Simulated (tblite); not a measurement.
Task: Write a Z-matrix for `OCc1ccc([S])cc1` [radical] as optimised with GFN2-xTB. (Doublet state.)

Result: 
Z-matrix in Å and degrees, rows numbered from 1:
```
O 
C   1  1.4130
C   2  1.5070  1  111.75
C   3  1.3945  2  120.10  1    85.92
C   4  1.3768  3  120.88  2  -177.35
C   5  1.4009  4  119.97  3     0.18
S   6  1.7194  5  120.38  4  -179.59
C   6  1.4010  5  119.26  4     0.15
C   8  1.3769  6  120.12  5    -0.11
H   1  0.9639  2  108.94  3   -56.93
H   2  1.1004  1  110.31  3   122.57
H   2  1.0921  1  105.31  3  -120.21
H   4  1.0814  3  119.65  2     3.22
H   5  1.0793  4  120.77  3  -179.69
H   8  1.0792  6  119.11  5   179.87
H   9  1.0798  3  119.41  2    -2.66
```

The 7 C–C bonds span 1.377 Å (C4–C5, aromatic) to 1.507 Å (C2–C3, drawn single), a spread of 0.130 Å. Of the pairs four or more bonds apart, H12···H16 is among the closest relative to their van der Waals radii: 2.44 Å, 102 % of the sum of Bondi's values. C5 (carbon bonded to 2 C and H) is planar (angles 120.8°, 120.0° and 119.3°, sum 360.0°, 0.00 Å off the plane of its three neighbours). C4 (carbon bonded to 2 C and H) is planar (angles 120.9°, 119.7° and 119.5°, sum 360.0°, 0.00 Å off the plane of its three neighbours).

Structure optimised with GFN2-xTB, isolated species. This method treats the open shell by occupation alone, without spin polarisation.

Its lowest GFN2-xTB frequency is 15i cm⁻¹, too small to tell a flat minimum from a shallow saddle. Torsions: H–O1–C2–C3 -57°, O1–C2–C3–C4 86°.

One conformer stands for the species.

All values are computed, not measured.

Wall times with 16 atoms in the input: GFN2-xTB geometry optimisation, 0.41 s; GFN2-xTB harmonic vibrations run, 0.52 s. They ran on one thread of Arm Neoverse V2. The times give a sense of scale, and aren't a controlled comparison. The hosts were shared, so the times are rough.
